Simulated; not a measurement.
`[CH3][SnH2][BH][SiH3]` + `OC(F)BCl` → `OC(F)B([SiH3])Cl` + `[BH2][SnH2][CH3]`  (formal exchange of groups at the Si–B bond)

Calculated with an electronic-structure code (gas phase, PBE0-D4/def2-TZVP geometries, no zero-point term in ΔE). CCSD(T)/CBS adds triple-zeta CCSD(T) − MP2 to the extrapolated MP2 energy (def2 sets, frozen cores). Elements past krypton have def2 core potentials. For Sn outer-core shells are correlated without core-valence functions, which leaves a few kJ/mol of doubt a bond. One conformer a species, not always the lowest.

| species | SCS-MP2/def2-TZVPP energy (Eh) |
| --- | --- |
| `[CH3][SnH2][BH][SiH3]` | -570.78814 |
| `OC(F)BCl` | -699.16083 |
| `OC(F)B([SiH3])Cl` | -989.39158 |
| `[BH2][SnH2][CH3]` | -280.55500 |

**Question.** Work out ΔE.

**Answer.** ΔE = (-989.39158) + (-280.55500) − (-570.78814) − (-699.16083) = 0.00239 Eh = +0.07 eV. CCSD(T)/CBS gives +0.09 eV.

Largest T1 diagnostic among the species: 0.014.

Wall times of runs on species here: CCSD(T)/def2-TZVPP single point (4 runs), 1.9 to 6.3 min each. They ran on 2 to 4 threads of Arm Neoverse V1 or Arm Neoverse V2. Shared hosts; development build.
